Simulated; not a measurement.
Results of a calculation; reference values are marked as such.
Ionisation ladder of tellurium, from Te XXIII to Te XLIV. Each ion is in the ground configuration listed by NIST, and IE = E(next ion) - E(this ion). Code: a radial shooting solver on a logarithmic mesh with Libxc functionals. Model: scalar-relativistic Kohn-Sham, BLYP, spin-polarised, spherical densities, finite nucleus; open shells are filled with parallel spins first (spin-orbit coupling, left out, can overturn this in heavy ions); Fermi nuclear charge, rms radius 4.7423 fm.

species	configuration	IE, Delta-SCF (eV)	-e(HOMO) (eV)	HOMO	<r> HOMO (bohr)	IE, NIST (eV)	kind	error (eV)
Te XXIII	[Ar] 3d10 4s2	714.61	699.30	4s	0.670	709	theory	+5.6
Te XXIV	[Ar] 3d10 4s1	750.84	735.00	4s up	0.664	746.1	semi-emp.	+4.7
Te XXV	[Ar] 3d10	1308.6	1271.8	3d	0.287	1304	theory	+4.6
Te XXVI	[Ar] 3d9	1383.8	1346.4	3d down	0.284	1377	theory	+6.8
Te XXVII	[Ar] 3d8	1460.2	1422.2	3d down	0.280	1455	theory	+5.2
Te XXVIII	[Ar] 3d7	1537.8	1499.3	3d down	0.277	1538	theory	-0.2
Te XXIX	[Ar] 3d6	1616.4	1577.4	3d down	0.274	1618	theory	-1.6
Te XXX	[Ar] 3d5	1719.4	1678.6	3d up	0.269	1707	theory	+12.4
Te XXXI	[Ar] 3d4	1802.8	1761.4	3d up	0.266	1803	theory	-0.2
Te XXXII	[Ar] 3d3	1887.4	1845.4	3d up	0.263	1889	theory	-1.6
Te XXXIII	[Ar] 3d2	1973.0	1930.6	3d up	0.260	1979	theory	-6.0
Te XXXIV	[Ar] 3d1	2059.5	2016.7	3d up	0.257	2066	theory	-6.5
Te XXXV	[Ar]	2332.5	2294.9	3p	0.287	2309	theory	+23.5
Te XXXVI	[Ne] 3s2 3p5	2409.4	2371.9	3p down	0.284	2386	theory	+23.4
Te XXXVII	[Ne] 3s2 3p4	2485.5	2448.5	3p down	0.282	2472	theory	+13.5
Te XXXVIII	[Ne] 3s2 3p3	2586.5	2547.2	3p up	0.280	2552	theory	+34.5
Te XXXIX	[Ne] 3s2 3p2	2666.3	2627.2	3p up	0.278	2700	theory	-33.7
Te XL	[Ne] 3s2 3p1	2745.1	2706.7	3p up	0.276	2788	theory	-42.9
Te XLI	[Ne] 3s2	2963.0	2928.9	3s	0.284	2954	theory	+9.0
Te XLII	[Ne] 3s1	3049.4	3014.2	3s up	0.282	3041.0	semi-emp.	+8.4
Te XLIII	[Ne]	7120.2	7013.5	2p	0.102	7022	theory	+98.2
Te XLIV	[He] 2s2 2p5	7337.2	7231.1	2p down	0.102	7243	theory	+94.2

Reference values: NIST Atomic Spectra Database (exp. = measured, semi-emp. = semi-empirical, theory = theoretical value adopted there). The ionisation energy per charge of the ion left behind rises most, in proportion, at Te XLIII ([Ne]), from 72.605 to 165.59 eV. Open shells are spherical and high-spin; term and fine-structure splittings are not resolved. Spin-orbit splitting is averaged out at the scalar-relativistic level.

Time and hardware: 23 timed runs behind this needed 0.08 to 0.16 s of wall time each (median 0.12 s), on one thread (processor not recorded).
